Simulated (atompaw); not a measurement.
Logarithmic derivatives: lanthanum (La), PAW (atompaw)

lanthanum (La), PAW, made with atompaw 4.2.0.5 (PBE, non-relativistic). Core [Kr], reference 4d10 4f0 5s2 5p6 5d1 6s1 6p0 (charge +1). Waves: 5s (bound); 6s (bound); 5p (bound); 6p (bound, empty); 4d (bound); 5d (bound); 4f (bound, empty); 4f channel at -0.55 Ry. Local part: troulliermartins scheme with l = 4 at 0 Ry, radius 2.65 bohr. Core correction: smooth core density matched at 1.45 bohr. Augmentation charge: sinc compensation charge, radius 2.60 bohr; PAW radius 2.75 bohr; waves and projectors: bloechl.

The phase is arctan(r·u′/u) with u = r·R(r), unwrapped; energies in Ry, scanned from -10 to 5 Ry. A pole is an energy at which the radial function vanishes at the test radius. The pseudo phase is shifted by a multiple of π to meet the all-electron one at the reference energy, and phase errors are pseudo minus all-electron; the curves can meet again beyond the range given. Levels narrower than the energy grid can be missing from the lists of poles. n/a: not evaluated, since a narrow level or a reset projector energy made the automatic matching unsafe.

Problem. For each channel, where are the poles, and over which energies does the pseudopotential scatter like the atom?

Solution.

```
channel  radius (bohr)  reference energy (Ry)  poles, all-electron  poles, pseudo  unbroken range about the reference energy with phases within 0.05 rad  phase error 1 Ry above the reference energy (rad)
      s           2.77                  -0.59          -2.81, 4.04    -2.81, 2.55                                                              below 0.6                                             -0.028
      p           2.77                  -0.40                -1.62    -1.62, 4.45                                                              below 1.4                                             -0.002
      d           2.77                  -0.67                 0.47           0.55                                                                    n/a                                                n/a
      f           2.77                  -0.99          -0.92, 3.30    -0.92, 3.91                                                              below 0.9                                             +0.001
```

Phases in the s channel:

```
E (Ry)  all-electron  pseudo
-10.00         1.444   1.444
 -9.52         1.440   1.440
 -9.04         1.436   1.436
 -8.56         1.431   1.431
 -8.08         1.426   1.425
 -7.60         1.419   1.419
 -7.12         1.412   1.412
 -6.64         1.404   1.403
 -6.16         1.393   1.393
 -5.68         1.380   1.380
 -5.20         1.363   1.363
 -4.72         1.339   1.338
 -4.24         1.297   1.296
 -3.76         1.195   1.194
 -3.28         0.128   0.125
 -2.80        -1.576  -1.576
 -2.32        -1.710  -1.710
 -1.84        -1.777  -1.778
 -1.36        -1.841  -1.842
 -0.88        -1.925  -1.925
 -0.40        -2.067  -2.067
  0.08        -2.376  -2.381
  0.56        -3.174  -3.220
  1.04        -4.021  -4.082
  1.52        -4.356  -4.413
  2.00        -4.502  -4.571
  2.48        -4.583  -4.692
  2.96        -4.636  -4.970
  3.44        -4.674  -7.485
  3.92        -4.705  -7.716
  4.40        -4.732  -7.783
  4.88        -4.757  -7.821
```

Run time: the atompaw run behind this took 2.1 s on one thread (processor not recorded).
